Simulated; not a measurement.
Ionisation of the lawrencium ion Lr11+, [Rn] 5f6, to [Rn] 5f5 as the strength of local exchange is varied. Method: Dirac Kohn-Sham, Slater X-alpha exchange (alpha = 2/3 is LDA exchange), no correlation, spin-unpolarised, spherical densities, finite nucleus; open shells fill j = l - 1/2 first; Fermi nuclear charge, rms radius 5.95 fm (estimated from 0.836 A^(1/3) + 0.57 fm); computed with a radial shooting solver on a logarithmic mesh with Libxc functionals.

alpha  E(Lr11+) (hartree)  exchange (hartree)  IE (eV)  -e of the level emptied (eV)  <r> of it (bohr)
0.612         -37616.7771           -510.1145   216.15                203.66 (5f5/2)            0.8175
0.63          -37631.7833           -525.3175   217.08                204.57 (5f5/2)            0.8162
0.667         -37662.6474           -556.6040   219.00                206.46 (5f5/2)            0.8136
0.821         -37791.3674           -687.3416   227.10                214.40 (5f5/2)            0.8029
0.846         -37812.3029           -708.6440   228.43                215.71 (5f5/2)            0.8012
0.9           -37857.5612           -754.7325   231.31                218.54 (5f5/2)            0.7976
1.044         -37978.5010           -878.1376   239.09                226.18 (5f5/2)            0.7881

NIST Atomic Spectra Database: 216 +/- 2.5 eV (theoretical). The central value is not met in this range of alpha. Spin polarisation and multiplet splitting are left out, so open shells lie too high by an amount that depends on their filling.

Beside tabulated values, note that spin-unpolarised runs miss the spin-polarisation part of the exchange energy of open shells.

Cost: 14 timed runs behind this took 0.16 to 0.17 s of wall time each (median 0.16 s), on one thread (processor not recorded).
